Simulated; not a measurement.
Reactions of C₂H₇AlSe, SMILES `[CH3][AlH][Se]C`.

Isolated molecules relaxed with PBE0-D4/def2-TZVP; ΔE leaves out vibrations. CCSD(T)/CBS is the MP2 limit (def2-TZVPP, def2-QZVPP) plus CCSD(T) − MP2 in def2-TZVPP, frozen cores. This one scheme is used for every species. DFT in def2-TZVPP. def2 core potentials past Kr. For Ga, Sc, Se, Sn, Ti outer-core shells are correlated without core-valence functions, which leaves a few kJ/mol of doubt a bond. Scalar relativity is left out up to krypton. One conformer a species, not always the lowest. Close contacts that the SMILES don't draw, and that count in the energies: S···Ga 2.67 Å in `[CH3][GaH][CH2]S`; S···Al 2.50 Å in `[CH3][AlH][CH2]S`.

```
                                                                                     reaction  PBE-D4 (eV)  ωB97X-V (eV)  PBE0-D4 (eV)
               `[CH3][AlH][Se]C` + `[SiH3]N[SiH3]` → `[CH3][AlH][N]([SiH3])[SiH3]` + `C[SeH]`         0.18          0.13          0.19
                `[CH3][AlH][Se]C` + `[BH2][SnH2][SiH3]` → `[CH3][AlH][SnH2][SiH3]` + `B[Se]C`        -0.47         -0.33         -0.42
                             `[CH3][AlH][Se]C` + `[SiH3]S` → `[CH3][AlH][S][SiH3]` + `C[SeH]`        -0.06         -0.09         -0.07
`[CH3][AlH][Se]C` + `[OH][Ti]([OH])([F])[Cl]` → `C[Se][Ti]([OH])([F])[Cl]` + `[CH3][AlH][OH]`         0.00          0.10          0.05
                      `[CH3][AlH][Se]C` + `CB(F)[SiH3]` → `[CH3][AlH][B](C)F` + `C[Se][SiH3]`         0.86          0.86          0.87
      `[CH3][AlH][Se]C` + `[CH3][Sc]([CH3])[OH]` → `C[Se][AlH][OH]` + `[CH3][Sc]([CH3])[CH3]`         0.70          0.72          0.70
                                           `[CH3][AlH][Se]C` + PH₃ → `C[Se]P` + `[CH3][AlH2]`         1.05          1.08          1.08
              `[CH3][AlH][Se]C` + `[CH3][GaH][CH2]S` → `[CH3][AlH][CH2]S` + `[CH3][GaH][Se]C`        -0.16         -0.14         -0.16
                                 `[CH3][AlH][Se]C` + `SBBCl` → `[CH3][AlH][BH]S` + `C[Se]BCl`         0.46          0.57          0.52
                                      `[CH3][AlH][Se]C` + CH₃SH → `[CH3][AlH][S]C` + `C[SeH]`         0.08          0.08          0.09
```

Task: Give the CCSD(T)/CBS values in the same order. (Best estimate.)

Result: The calculation gave: 0.14, -0.36, -0.06, -0.06, 0.87, 0.68, 1.12, -0.08, 0.54, 0.10 eV.

Largest T1 diagnostic: 0.024, for `[OH][Ti]([OH])([F])[Cl]`.

Wall-clock times of runs on species here (4 to 15 atoms): PBE-D4/def2-TZVPP single point (29 runs), 0.4 to 5.5 s each on 2 to 4 threads, plus one NVIDIA H100 GPU for 2 of the runs; wB97X-V/def2-TZVPP single point (29 runs), 0.9 to 18 s each on 2 to 4 threads, plus one NVIDIA H100 GPU for 2 of the runs; PBE0-D4/def2-TZVP relaxation (29 runs), 2.5 s to 3.7 min each on 2 to 4 threads, plus one NVIDIA H100 GPU for 2 of the runs; PBE0-D4/def2-TZVP vibrational analysis (23 runs), 7.5 s to 4.1 min each on 2 to 4 threads. They ran on various AMD EPYC, Arm Neoverse and Intel Xeon processors (where recorded). Some hosts and some GPUs were shared, so the times are rough. The program was a development build.
